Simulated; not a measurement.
All-electron atom: Bh IV in [Rn] 5f14 6d3.75 7p0.25 (fractional occupations, a model configuration). All-electron calculation, scalar-relativistic Kohn-Sham, r2SCAN, spin-polarised, spherical densities, finite nucleus; open shells are filled with parallel spins first (spin-orbit coupling, left out, can overturn this in heavy ions); meta-GGA in the generalised Kohn-Sham scheme; Fermi nuclear charge, rms radius 5.97 fm (estimated from 0.836 A^(1/3) + 0.57 fm). Program: a radial shooting solver on a logarithmic mesh with Libxc functionals.

Local quantities along the radius. ELF = 1/(1 + alpha^2) is the electron localisation function; alpha = (tau - tau_W)/tau_unif compares the Pauli kinetic energy density with that of the uniform gas (summed over spins). tau is taken from the large components.

```
   r/bohr * ELF (the largest magnitude, 1, reaches the edge; | marks zero)
0.0006444 |                                                      *
0.0008803 |                                                      *
 0.001212 |                                                      *
 0.001656 |                                                      *
 0.002281 |                                                      *
 0.003116 |                                                      *
 0.004291 |                                                     *
 0.005862 |                                                    *
 0.008073 |                                            *
  0.01112 |                          *
  0.01519 |                 *
  0.02092 |                           *
  0.02858 |                                       *
  0.03935 |                                     *
  0.05376 |                    *
  0.07404 |                         *
   0.1011 |                                     *
   0.1393 |                      *
   0.1918 |                         *
   0.2621 |                                      *
   0.3609 |                  *
    0.493 |                            *
    0.679 |                                *
   0.9276 |                        *
    1.277 |                             *
    1.745 |                          *
    2.403 |             *
    3.309 |    *
    4.521 |*
    6.226 *
```

On this mesh the ELF has minima near r = 0.015, 0.063, 0.16, 0.42, 0.93 bohr, which separate the shells, and maxima near 0.034 (0.75), 0.10 (0.70), 0.26 (0.71), 0.58 (0.65), 1.5 (0.54).

Timing: the calculation behind this took 0.29 s (wall time) on one thread (processor not recorded).
